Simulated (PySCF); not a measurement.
Vertical ionisation of several complexes

Computed with PySCF 2.14.0, PBE0, def2-SVP on the ligands and scalar-relativistic core potentials on the metal (def2; Stuttgart 1997 for actinides; CRENBL for Ra), no spin-orbit coupling, vacuum. One electron is taken off at the relaxed geometry; the lower of the one or two spin states computed is given. Charges are Mulliken's.

| compound | state | point group | M–first ligand (Å) | ionisation energy (eV) | −ε(HOMO) (eV) | state after | change of charge on M (e) | spin on M after (e) |
| --- | --- | --- | --- | --- | --- | --- | --- | --- |
| [BiF]2+ | singlet | C∞v | 1.938 | 27.70 | 25.01 | doublet | 0.49 | -0.01 |
| [Pb(H2O)]2+ | singlet | C2v | 2.324 | 24.66 | 21.53 | doublet | 0.21 | -0.01 |
| [Pb(MeCN)]2+ | singlet | C3v | 2.289 | 21.86 | 19.56 | doublet | 0.19 | -0.01 |
| [ReOCl3]2+ | singlet | C3v | 1.640 | 23.77 | 21.74 | doublet | 0.04 | -0.31 |
| [Pb(SH)2]2+ | singlet | C2 | 2.426 | 20.99 | 18.96 | doublet | 0.22 | -0.06 |

What follows for compound [Yb(CO)]2+, state singlet, point group C∞v, M–first ligand (Å) 2.652?

ionisation energy (eV): 23.52, −ε(HOMO) (eV): 19.45, state after: doublet, change of charge on M (e): 0.66, spin on M after (e): 0.71.

One start shape was tried for each compound. Distances are means of the shortest metal–ligand contacts. Open shells may have lower solutions than those found. Ligands: MeCN acetonitrile. Where the spin on M lies well between 0 and 1 the hole is shared, which such functionals overdo.

Timing: 20 timed runs behind this (inputs of 2 to 7 atoms) took 0.3 to 47 s of wall time each (median 4.2 s), on 2 threads of various AMD EPYC and Arm Neoverse processors. The hosts were shared, so the times are rough.
